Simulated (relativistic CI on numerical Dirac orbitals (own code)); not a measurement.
## Energy levels of Md28+

Computed by Dirac-Coulomb-Breit CI, KLI orbitals optimised for each configuration, model QED (radiative potential, 1s self-energy scaled to tabulated hydrogen-like ionisation energies), unscaled Slater integrals (own radial code, finite nucleus).

Configuration list (outside the closed core [Kr] 4d10 4f14): 5s2 5p6 5d5, 5s2 5p6 5d4 5f, 5s2 5p5 5d6, 5s2 5p6 5d4 6p, 5s2 5p6 5d3 5f 6s, 5s2 5p6 5d3 6s 6p, 5s2 5p6 5d3 6s2, 5s2 5p6 5d2 5f 6s2, 5s2 5p6 5d2 6s2 6p, 5p6 5d7, 5p5 5d8. Double excitations out of closed p, d and f shells are left out; levels of such configurations are missing from the list, as are those of other unlisted configurations, and high levels can miss mixing partners.

The lowest level is 5s2 5p6 5d5 4P_5/2, with 25 % of that term; Hund's rules for 5s2 5p6 5d5 give 6S with J = 5/2, of which the calculation keeps J, while another term leads.

```tsv
No.	Configuration	Term	J	E (cm⁻¹)	%	Next component (%)	jj configuration (%)
1	5s2 5p6 5d5	4P	5/2	0	25	25 2D	5d5/2 (97)
2	5s2 5p6 5d5	6S	5/2	127211	35	22 2F	5d3/2^3 5d5/2^2 (94)
3	5s2 5p6 5d5	4G	7/2	155677	32	24 2F	5d3/2^3 5d5/2^2 (99)
4	5s2 5p6 5d5	4D	3/2	158718	39	28 4P	5d3/2^3 5d5/2^2 (99)
5	5s2 5p6 5d5	2H	11/2	161639	44	32 4G	5d3/2^3 5d5/2^2 (99)
6	5s2 5p6 5d5	2G	9/2	172132	32	27 4G	5d3/2^3 5d5/2^2 (98)
7	5s2 5p6 5d5	2D	5/2	179831	33	27 4D	5d3/2^3 5d5/2^2 (96)
8	5s2 5p6 5d5	4P	1/2	186899	41	31 2S	5d3/2^3 5d5/2^2 (93)
9	5s2 5p6 5d5	2F	7/2	190290	40	34 2G	5d3/2^3 5d5/2^2 (98)
10	5s2 5p6 5d5	2D	3/2	227030	62	20 4F	5d3/2^3 5d5/2^2 (92)
11	5s2 5p6 5d5	6S	5/2	280720	34	27 2D	5d3/2^2 5d5/2^3 (93)
12	5s2 5p6 5d5	4D	7/2	301585	52	42 4G	5d3/2^2 5d5/2^3 (99)
13	5s2 5p6 5d5	4G	11/2	305205	50	50 2I	5d3/2^2 5d5/2^3 (99)
14	5s2 5p6 5d5	4G	9/2	308988	62	35 2G	5d3/2^2 5d5/2^3 (98)
15	5s2 5p6 5d5	4D	1/2	316392	78	17 2S	5d3/2^2 5d5/2^3 (98)
16	5s2 5p6 5d5	2I	13/2	319590	100		5d3/2^2 5d5/2^3 (100)
17	5s2 5p6 5d5	4P	3/2	320679	53	35 4F	5d3/2^2 5d5/2^3 (98)
18	5s2 5p6 5d5	2F	5/2	324058	42	32 4D	5d3/2^2 5d5/2^3 (98)
19	5s2 5p6 5d5	2H	9/2	337678	52	47 4F	5d3/2^2 5d5/2^3 (100)
20	5s2 5p6 5d5	2G	7/2	343645	61	36 2F	5d3/2^2 5d5/2^3 (100)
21	5s2 5p6 5d5	4F	5/2	345117	64	26 2D	5d3/2^2 5d5/2^3 (99)
22	5s2 5p6 5d5	2D	3/2	348801	85	13 4D	5d3/2^2 5d5/2^3 (92)
23	5s2 5p6 5d5	4P	1/2	360857	44	40 2P	5d3/2^2 5d5/2^3 (87)
24	5s2 5p6 5d5	2G	7/2	362501	47	33 2F	5d3/2^2 5d5/2^3 (97)
25	5s2 5p6 5d5	2G	9/2	382046	79	11 2H	5d3/2^2 5d5/2^3 (98)
26	5s2 5p6 5d5	2P	3/2	414515	74	24 2D	5d3/2^2 5d5/2^3 (98)
27	5s2 5p6 5d5	2D	5/2	422771	79	10 4D	5d3/2^2 5d5/2^3 (93)
28	5s2 5p6 5d5	4P	5/2	458002	34	28 2F	5d3/2 5d5/2^4 (95)
29	5s2 5p6 5d5	2F	7/2	479384	29	28 4F	5d3/2 5d5/2^4 (99)
30	5s2 5p6 5d5	4D	3/2	485014	31	30 2D	5d3/2 5d5/2^4 (98)
```

Energies count from the lowest computed level. Filled j subshells are mostly left out of the jj labels.

The mean weight of the leading LS term, summed over parents, in these 30 levels is 51 %, and that of the leading jj configuration (from the same eigenvectors) 97 %, so jj coupling describes them better and the LS labels are nominal.

At this charge energies of transitions that change n are usually good to better than 1 %, and those within a shell (Δn = 0) to a few per cent. Terms inside the open d or f shell come out 10 to 20 % too wide with unscaled integrals.

LS names give the leading component of a level, which can be under half, so a name can repeat, a term be missing and a line seem to break the LS rules.

The run behind this needed 1.5 s (wall time) on one thread of Intel Xeon Platinum 8375C (Ice Lake). The host was shared with other jobs.
